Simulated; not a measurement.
Coupled-cluster diagnostics for Al(PH3)Me3 (C₃H₁₂AlP).

Geometry of the singlet (r2SCAN-D4/def2-SVP):

| atom | x (Å) | y (Å) | z (Å) |
| --- | --- | --- | --- |
| Al1 | 0.306 | -0.228 | -0.308 |
| C2 | 2.009 | 0.489 | 0.405 |
| C3 | -0.388 | 0.527 | -2.002 |
| C4 | -0.183 | -2.092 | 0.150 |
| P5 | -1.306 | 0.978 | 1.315 |
| H6 | -1.318 | 2.398 | 1.370 |
| H7 | -1.209 | 0.737 | 2.712 |
| H8 | -2.708 | 0.784 | 1.188 |
| H9 | 2.856 | 0.078 | -0.176 |
| H10 | 2.201 | 0.214 | 1.457 |
| H11 | 2.094 | 1.588 | 0.329 |
| H12 | 0.192 | 0.122 | -2.852 |
| H13 | -0.299 | 1.626 | -2.069 |
| H14 | -1.443 | 0.267 | -2.203 |
| H15 | -1.239 | -2.339 | -0.059 |
| H16 | 0.017 | -2.358 | 1.203 |
| H17 | 0.419 | -2.792 | -0.460 |

Correlated methods freeze 13 core orbitals.

Question: Estimate the CCSD(T) correlation energy, the shares of MP2 and (T), T1 and the reference's ⟨S²⟩ for: charge 0, singlet, own geometry in def2-SVP; and the rough time on 4 threads of Intel Xeon 6975P-C on a shared host.

Answer: 
| state | basis | correlation (eV) | MP2 share (%) | (T) share (%) | T1 | ⟨S²⟩ (pure) | wall time |
| --- | --- | --- | --- | --- | --- | --- | --- |
| charge 0, singlet, own geometry | def2-SVP | -20.468 | 86.1 | 2.7 | 0.009 | 0.00 (0.00) | 4.4 s |
Customary marks for T1 are 0.02 (closed shells), 0.045 (open shells) and about 0.05 (3d metals). T1 stays under 0.02 throughout.
